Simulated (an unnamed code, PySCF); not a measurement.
Reaction R1 + R2 → P1, each structure at its B3LYP-D3(BJ)/def2-TZVP stationary point, reached from a drawn start (curvature not checked).
R1, FH5OSi (SMILES F[SiH3].O) (charge 0, multiplicity 1, Z-matrix in Å and degrees):
```
Si
F 1 1.6174
H 1 1.4736 2 106.09
H 1 1.4740 3 113.34 2 -115.95
H 1 1.4765 3 112.47 4 -128.93
O 4 2.7222 1 75.65 3 -62.86
H 6 0.9634 4 93.46 1 -129.84
H 6 0.9634 7 105.75 4 -149.40
```
P1, FH7O2Si (SMILES F[SiH3].O.O) (charge 0, multiplicity 1, Z-matrix in Å and degrees):
```
O
H 1 0.9623
H 1 0.9758 2 106.32
O 3 1.8488 1 163.69 2 -132.84
H 4 0.9635 3 118.33 1 -109.55
H 4 0.9653 5 105.90 3 -111.29
H 6 2.2544 4 123.83 5 115.22
Si 7 1.4794 6 139.17 4 50.75
F 8 1.6228 7 103.66 6 137.18
H 8 1.4700 7 113.91 6 -108.95
H 8 1.4743 10 114.75 9 114.49
```
R2, H2O (SMILES O) (charge 0, multiplicity 1):
```xyz
3

O      0.0000     0.0000     0.3896
H      0.0000     0.7650    -0.1949
H      0.0000    -0.7650    -0.1949
```

P less R. No zero-point or thermal terms. One arrangement of each flexible species, with no search for the lowest. No counterpoise correction.

Cores are frozen in the correlated methods. CBS(a, b) extrapolates the correlation energy as X⁻³ and adds the Hartree–Fock energy of set b.

Codes used: unnamed code; PySCF for the D3/D4 terms. Each number belongs to the level named beside it.

Task: What is the computed reaction energy (BHLYP-D3(BJ)/def2-TZVPPD)?

Result: -7.2 kcal/mol

Task: Estimate the reaction energy that MP2/CBS(aug-cc-pV(T+d)Z, aug-cc-pV(Q+d)Z) + ΔCCSD(T)/aug-cc-pV(T+d)Z returns for this input.

Result: -6.9 kcal/mol

Task: What reaction energy does r2SCAN-D4/def2-TZVPPD give?

Result: -7.5 kcal/mol
